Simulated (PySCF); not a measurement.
# Substituent effects on chemical shifts

Parent skeleton `[CH3:1][CH:2]=[C:3]([C:4]#[N:5])[O:6][SiH3:7]`; one hydrogen on atom 7 is replaced by X. Hydrogens on one atom are averaged.

- shieldings: GIAO PBE0/pcSseg-1
- coordinates at the GFN2-xTB level
- code: PySCF 2.14
- a single conformation, relativity neglected, rapidly exchanging positions averaged, in vacuum

δ = σ(ref) − σ, references computed at the same level: ¹³C (σref 186.93), ²⁹Si (σref 349.16), ¹H (σref 31.72) against TMS; ¹⁵N (σref 267.73) vs NH3; ¹⁷O (σref 336.08) vs H2O.

Parent (X = H): C1 17.1, C2 126.6, C3 136.1, C4 118.8, N5 321.9, O6 87.8, Si7 -42.1, H(C1) 2.14, H(C2) 5.55 ppm. Effects are Δδ = δ(X) − δ(H), positive for deshielding.

**Question.** Give Δδ (ppm) for X = CH2OCH3, N=CH2, COCH3, cPr, OCH3, OCHO, propynyl, isopropenyl, C2H5.

**Answer.** 
```
          X                    SMILES    C1     C2    C3    C4    N5     O6    Si7  H(C1)  H(C2)
    CH2OCH3     C/C=C(/C#N)O[SiH2]COC  -2.6   +9.0  -4.9  +1.5  -3.3   +1.7  +19.2  -0.20  +0.47
      N=CH2     C=N[SiH2]O/C(C#N)=C/C  +0.1   +8.5  -4.7  +0.8  +7.8  +19.8   +6.9  -0.04  +0.77
      COCH3  C/C=C(\C#N)O[SiH2]C(C)=O  +0.2   +2.6  -1.5  +0.1  +1.5   +7.5  -21.6  +0.03  +0.07
        cPr   C/C=C(/C#N)O[SiH2]C1CC1  -2.4   +8.8  -4.8  +1.8  -4.5   +9.0  +35.5  -0.08  +0.51
       OCH3      C/C=C(\C#N)O[SiH2]OC  +0.2   +0.0  -2.3  -0.1  -1.0  +22.6   +8.3  -0.04  -0.22
       OCHO    C/C=C(/C#N)O[SiH2]OC=O  -2.2  +11.3  -6.2  +1.7  -2.6  +20.8  +10.9  -0.05  +0.61
   propynyl    CC#C[SiH2]O/C(C#N)=C/C  +0.3   +8.7  -4.2  -0.5  +7.8  +14.8   -8.9  +0.00  +0.71
isopropenyl  C=C(C)[SiH2]O/C(C#N)=C/C  +0.2   +0.5  -0.8  +0.5  -0.9   +5.6   +4.6  +0.02  +0.07
       C2H5      C/C=C(\C#N)O[SiH2]CC  +0.1   +0.0  -0.6  +0.2  -1.0  +12.4  +21.6  -0.01  +0.00
```

**Question.** Which position responds most, and to which substituents?

**Answer.** Si7: from -21.6 ppm with COCH3 to +35.5 ppm with cPr.

Experimental scales use liquid or dissolved standards, which lie at an offset from isolated NH3 (liquid NH3: subtract about 20 ppm) and H2O (liquid H2O: subtract about 36 ppm). Unscaled 15N shifts of sp2 nitrogen come out 20 to 40 ppm too high even then.

Cost: 10 timed runs behind this (PBE0/pcSseg-1 NMR shielding; inputs of 14 to 21 atoms) took 28 s to 2.1 min of wall time each (median 79 s), on one thread of Arm Neoverse N1 or Arm Neoverse V1. The hosts were shared with other jobs, which can slow a run.
